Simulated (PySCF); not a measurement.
Species: C₆H₄F₄.
Structure used (PBE0-D3(BJ)/def2-SVP), in Å, numbered top down from 1:
```
atom  x, y, z in Å
F1    -1.077    2.326    0.497
C2    -1.120    1.086    0.062
C3    -2.099    0.207   -0.157
C4    -1.112   -0.856   -0.588
C5     0.023    0.209   -0.371
C6     1.067   -0.117    0.627
F7     0.627   -0.490    1.832
C8     2.384   -0.082    0.418
F9     2.923    0.268   -0.728
F10    3.285   -0.392    1.312
H11   -3.185    0.230   -0.073
H12   -1.029   -1.718    0.093
H13   -1.196   -1.216   -1.626
H14    0.501    0.528   -1.310
```

Level: CAM-B3LYP/def2-SVPD in PySCF, non-relativistic, on one gas-phase PBE0-D3(BJ)/def2-SVP geometry that isn't relaxed in the solvent. The solvent is an IEF-PCM continuum (cavity from Bondi-type radii × 1.2). The model holds no explicit solvent molecules, cavitation or dispersion.

Gas phase at CAM-B3LYP/def2-SVPD: HOMO -8.75 eV, LUMO 0.92 eV, dipole 2.42 D.

What does the continuum do to the energy, the frontier levels and the dipole at CAM-B3LYP/def2-SVPD in chloroform?

```json
{"solvent": "chloroform", "ε": "4.711", "E(solvent) − E(gas) (kcal/mol)": "-2.30", "polarisation term (kcal/mol)": "-2.56", "distortion of the solute (kcal/mol)": "0.26", "HOMO (eV)": "-8.62", "LUMO (eV)": "1.03", "dipole (D)": "2.90"}
```

Polarisation term: ½ Σ q·V over the induced surface charges. Distortion: the rise of the solute's own energy as its density leaves the gas-phase optimum. The atom shares or the degeneracy of the HOMO differ from the gas phase in chloroform, so that column needn't follow one orbital.

Which radius a makes the point-dipole formula ΔE = −[(ε − 1)/(2ε + 1)]·μ²/a³ give the value in chloroform, with the gas-phase dipole?

μ = 0.951 au and |ΔE| = 0.00367 Eh give a = 2.35 Å; the farthest nucleus lies 3.56 Å from the centroid of the nuclei, so such a sphere wouldn't even hold the nuclei. The formula assumes a rigid point dipole at the centre of a sphere.

Give the dipole vector in the frame of the coordinates (D, pointing from negative to positive charge), gas and chloroform.

Gas (-1.26, -1.05, -1.77), solvent (-1.46, -1.28, -2.16). Its length changes by +20 % and its direction by 1°.

How does the static polarisability (CAM-B3LYP/def2-SVPD, frozen core, with the continuum's full static response) change?

```csv
medium,isotropic (au),principal values (au),⟨r²⟩ of the electrons (bohr²)
gas,71.4,"57.6, 63.2, 93.3",1492.5
chloroform,86.0,"69.6, 76.6, 111.8",1492.5
```

The isotropic value in chloroform is 1.20 times the gas-phase one; no cavity-field correction is applied. ⟨r²⟩ is taken about the centre of nuclear charge.

Hardware: one thread of an Arm Neoverse V2, on a shared host. Cost: 48 s, 1.2 GiB resident at most. This is the whole response run at CAM-B3LYP/def2-SVPD in chloroform, SCF included.
